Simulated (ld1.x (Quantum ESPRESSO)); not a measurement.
## radium: ultrasoft pseudisation with LDA (PZ), scalar-relativistic reference atom.

Input for ld1.x (Quantum ESPRESSO) 7.5:

```
&input
   title='Ra', zed=88., rel=1, dft='PZ', iswitch=3,
   config='[Rn] 6d0.5 7s1.5 7p0',
   nld=3, rlderiv=5.20, eminld=-2.0, emaxld=5.0, deld=0.02
 /
 &inputp
   pseudotype=3, tm=.true., lloc=-1, rcloc=3.30,
   nlcc=.false.,
   which_augfun='PSQ', rmatch_augfun=3.55,
   file_pseudopw='Ra.UPF', file_wfcaegen='ae.wfc', file_wfcncgen='nc.wfc', file_beta='beta', file_chi='chi', file_wfcusgen='us.wfc'
 /
6
7S  1  0   1.50   0.00  3.65  4.75  0.0
7S  1  0   0.00   0.35  3.65  4.75  0.0
7P  2  1   0.00   0.00  3.65  4.80  0.0
7P  2  1   0.00   1.30  3.65  4.80  0.0
6D  3  2   0.50   0.00  3.30  4.25  0.0
6D  3  2   0.00   0.95  3.30  4.25  0.0
 &test
   configts(1)='6d0.5 7s1.5 7p0'
 /
```

Command:

```bash
ld1.x < Ra.in > Ra.out
```

Output (shortened: banner, matrices, multipoles, cross overlaps and the repeated all-electron block are left out):

```
[... start of the log left out ...]
     ------------------- End of pseudopotential generation -------------------

     Computing logarithmic derivative in   5.22750

       Warning: n=3, l=2 expected 0 nodes, found 1
       Setting wfc to zero for this iteration
       (This warning will only be printed once per wavefunction)

       Zero norm: self consistency problem; state:  1 (l=  2, j=0.0)
       Zero norm: self consistency problem; state:  2 (l=  0, j=0.0)
       Zero norm: self consistency problem; state:  1 (l=  2, j=0.0)
       Zero norm: self consistency problem; state:  2 (l=  0, j=0.0)
       Zero norm: self consistency problem; state:  2 (l=  0, j=0.0)
       Zero norm: self consistency problem; state:  2 (l=  0, j=0.0)
       Zero norm: self consistency problem; state:  2 (l=  0, j=0.0)
       Zero norm: self consistency problem; state:  2 (l=  0, j=0.0)
       Zero norm: self consistency problem; state:  2 (l=  0, j=0.0)
       Zero norm: self consistency problem; state:  2 (l=  0, j=0.0)
       Zero norm: self consistency problem; state:  2 (l=  0, j=0.0)
       Zero norm: self consistency problem; state:  2 (l=  0, j=0.0)
       Zero norm: self consistency problem; state:  2 (l=  0, j=0.0)
       Zero norm: self consistency problem; state:  2 (l=  0, j=0.0)
       Zero norm: self consistency problem; state:  2 (l=  0, j=0.0)
       Zero norm: self consistency problem; state:  2 (l=  0, j=0.0)
       Zero norm: self consistency problem; state:  2 (l=  0, j=0.0)
       Zero norm: self consistency problem; state:  2 (l=  0, j=0.0)
       Zero norm: self consistency problem; state:  2 (l=  0, j=0.0)
       Zero norm: self consistency problem; state:  2 (l=  0, j=0.0)
       Zero norm: self consistency problem; state:  2 (l=  0, j=0.0)

 %%%%%%%%%%%%%%%%%%%%%%%%%%%%%%%%%%%%%%%%%%%%%%%%%%%%%%%%%%%%%%%%%%%%%%%%%%%%%%
     Error in routine run_pseudo (1):
     Errors in PS-KS equation
 %%%%%%%%%%%%%%%%%%%%%%%%%%%%%%%%%%%%%%%%%%%%%%%%%%%%%%%%%%%%%%%%%%%%%%%%%%%%%%

     stopping ...
```

The run stopped because the pseudo-atom solver did not find the valence states with the expected number of nodes, which is the usual sign of a ghost state.

The run took about 0.71 s on one core of a shared server CPU.
